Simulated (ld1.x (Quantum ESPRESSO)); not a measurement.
Building the TM potential for Am (Z = 95) (LDA (PZ), scalar-relativistic).

Input for ld1.x (Quantum ESPRESSO) 7.5:

```
&input
   title='Am', zed=95., rel=1, dft='PZ', iswitch=3,
   config='[Rn] 5f7 6d0 7s1 7p1',
   nld=4, rlderiv=4.55, eminld=-2.0, emaxld=5.0, deld=0.02
 /
 &inputp
   pseudotype=2, tm=.true., lloc=0,
   nlcc=.true., new_core_ps=.true., rcore=0.70,
   file_pseudopw='Am.UPF', file_wfcaegen='ae.wfc', file_wfcncgen='nc.wfc', file_beta='beta', file_chi='chi'
 /
4
7P  2  1   1.00   0.00  4.20  4.20  0.0
6D  3  2   0.00   0.00  3.90  3.90  0.0
5F  4  3   7.00   0.00  1.45  1.45  0.0
7S  1  0   1.00   0.00  3.30  3.30  0.0
 &test
   configts(1)='5f7 6d0 7s1 7p1'
 /
```

Command:

```bash
ld1.x < Am.in > Am.out
```

Resulting log (shortened: banner, matrices, multipoles, cross overlaps and the repeated all-electron block are left out):

```
Program LD1 v.7.5
     --------------------------- All-electron run ----------------------------

     Am
     scalar relativistic calculation

     atomic number is 95.00
     dft =PZ   lsd =0 sic =0 latt =0  beta=0.20 tr2=1.0E-14
     Exchange-correlation= PZ
                           (   1   1   0   0   0   0   0)
     mesh =1293 r(mesh) =  99.09937 a.u. xmin = -7.00 dx = 0.01250
     1 Ry =  13.60569312 eV, c = 137.03599908

     n l     nl                  e(Ry)          e(Ha)          e(eV)
     1 0     1S 1( 2.00)     -9229.2673     -4614.6336   -125570.5781
     2 0     2S 1( 2.00)     -1747.1770      -873.5885    -23771.5535
     2 1     2P 1( 6.00)     -1433.6246      -716.8123    -19505.4568
     3 0     3S 1( 2.00)      -445.6752      -222.8376     -6063.7197
     3 1     3P 1( 6.00)      -359.3942      -179.6971     -4889.8068
     4 0     4S 1( 2.00)      -115.6485       -57.8243     -1573.4787
     4 1     4P 1( 6.00)       -87.5221       -43.7611     -1190.7990
     3 2     3D 1(10.00)      -288.5202      -144.2601     -3925.5175
     5 0     5S 1( 2.00)       -26.0869       -13.0434      -354.9298
     5 1     5P 1( 6.00)       -17.2226        -8.6113      -234.3250
     4 2     4D 1(10.00)       -60.6124       -30.3062      -824.6734
     6 0     6S 1( 2.00)        -3.8742        -1.9371       -52.7105
     5 2     5D 1(10.00)        -8.2893        -4.1446      -112.7814
     4 3     4F 1(14.00)       -32.5329       -16.2665      -442.6328
     6 1     6P 1( 6.00)        -1.8124        -0.9062       -24.6584
     5 3     5F 1( 7.00)        -0.3147        -0.1574        -4.2818
     6 2     6D 1( 0.00)        -0.1877        -0.0938        -2.5537
     7 0     7S 1( 1.00)        -0.3742        -0.1871        -5.0916
     7 1     7P 1( 1.00)        -0.1285        -0.0643        -1.7486

     final scf error:  5.4E-15 reached in  33 iterations

     Etot =  -60750.754229 Ry,  -30375.377115 Ha, -826556.119033 eV

     Ekin =   72582.397305 Ry,   36291.198653 Ha,  987533.823865 eV
     Encl = -154866.032473 Ry,  -77433.016237 Ha,-2107059.713009 eV
     Eh   =   22504.229958 Ry,   11252.114979 Ha,  306185.646777 eV
     Exc  =    -971.349019 Ry,    -485.674509 Ha,  -13215.876665 eV

     normalization and overlap integrals

     s(1S/1S) =  1.000000  <r> =   0.0130  <r2> =    0.0002  r(max) =   0.0076
     s(2S/2S) =  1.000000  <r> =   0.0545  <r2> =    0.0035  r(max) =   0.0460
     s(2P/2P) =  1.000000  <r> =   0.0513  <r2> =    0.0032  r(max) =   0.0396
     s(3S/3S) =  1.000000  <r> =   0.1409  <r2> =    0.0227  r(max) =   0.1298
     s(3P/3P) =  1.000000  <r> =   0.1459  <r2> =    0.0247  r(max) =   0.1331
     s(4S/4S) =  1.000000  <r> =   0.3040  <r2> =    0.1043  r(max) =   0.2890
     s(4P/4P) =  1.000000  <r> =   0.3291  <r2> =    0.1229  r(max) =   0.3115
     s(3D/3D) =  1.000000  <r> =   0.1329  <r2> =    0.0206  r(max) =   0.1090
     s(5S/5S) =  1.000000  <r> =   0.6253  <r2> =    0.4370  r(max) =   0.5967
     s(5P/5P) =  1.000000  <r> =   0.7064  <r2> =    0.5600  r(max) =   0.6677
     s(4D/4D) =  1.000000  <r> =   0.3407  <r2> =    0.1335  r(max) =   0.3154
     s(6S/6S) =  1.000000  <r> =   1.3838  <r2> =    2.1414  r(max) =   1.2632
     s(5D/5D) =  1.000000  <r> =   0.8243  <r2> =    0.7720  r(max) =   0.7472
     s(4F/4F) =  1.000000  <r> =   0.3339  <r2> =    0.1301  r(max) =   0.2715
     s(6P/6P) =  1.000000  <r> =   1.7426  <r2> =    3.4286  r(max) =   1.5237
     s(5F/5F) =  1.000000  <r> =   1.3543  <r2> =    2.3474  r(max) =   0.9595
     s(6D/6D) =  1.000000  <r> =   3.3520  <r2> =   13.7001  r(max) =   2.3896
     s(7S/7S) =  1.000000  <r> =   3.9075  <r2> =   17.3037  r(max) =   3.3073
     s(7P/7P) =  1.000000  <r> =   5.9085  <r2> =   39.8654  r(max) =   4.9339

     ------------------------ End of All-electron run ------------------------

     --------------------- Generating NC pseudopotential ---------------------

      Generating local pot.: lloc=0, matching radius rcloc =   3.3000

      Computing core charge for nlcc:

       r > 0.70 : true rho core
      Core charge pseudized with two Bessel functions
      Integrated core pseudo-charge :  37.16

      Wfc   7P  rcut= 4.247  Using Troullier-Martins method

      Wfc   6D  rcut= 3.940  Using Troullier-Martins method

      Wfc   5F  rcut= 1.449  Using Troullier-Martins method

     ------------------- End of pseudopotential generation -------------------

     Computing logarithmic derivative in   4.54893
     Computing logarithmic derivative in   4.54893
     Computing the partial wave expansion
       no projector for channel:   0
     R is outside the sphere for l=    1 j= 0.00
     R is outside the sphere for l=    2 j= 0.00
     R is outside the sphere for l=    3 j= 0.00

     ---------------------- Testing the pseudopotential ----------------------

     Am
     scalar relativistic calculation

     atomic number is 95.00   valence charge is  9.00
     dft =PZ   lsd =0 sic =0 latt =0  beta=0.20 tr2=1.0E-14
     mesh =1293 r(mesh) =  99.09937 xmin = -7.00 dx = 0.01250

     n l     nl             e AE (Ry)        e PS (Ry)    De AE-PS (Ry)
     4 3     5F   1( 7.00)       -0.31471       -0.31469       -0.00002
     3 2     6D   1( 0.00)       -0.18769       -0.18769        0.00000
     1 0     7S   1( 1.00)       -0.37423       -0.37423        0.00000
     2 1     7P   1( 1.00)       -0.12852       -0.12852       -0.00000

     eps = 6.5E-15  iter =  9

     Etot =  -60750.754229 Ry,  -30375.377115 Ha, -826556.119033 eV
     Etotps =  -145.441592 Ry,     -72.720796 Ha,   -1978.833671 eV

     Ekin =      92.437486 Ry,      46.218743 Ha,    1257.676070 eV
     Encl =     -57.153949 Ry,     -28.576974 Ha,    -777.619088 eV
     Ehrt =      40.616095 Ry,      20.308048 Ha,     552.610128 eV
     Ecxc =    -118.484876 Ry,     -59.242438 Ha,   -1612.068864 eV
     (Ecc =    -102.821844 Ry,     -51.410922 Ha,   -1398.962460 eV)
     Epseu=    -102.856349 Ry,     -51.428174 Ha,   -1399.431917 eV

     ---------------------- End of pseudopotential test ----------------------
```

Generation and configuration tests took about 3.2 s on one core of a shared server CPU.
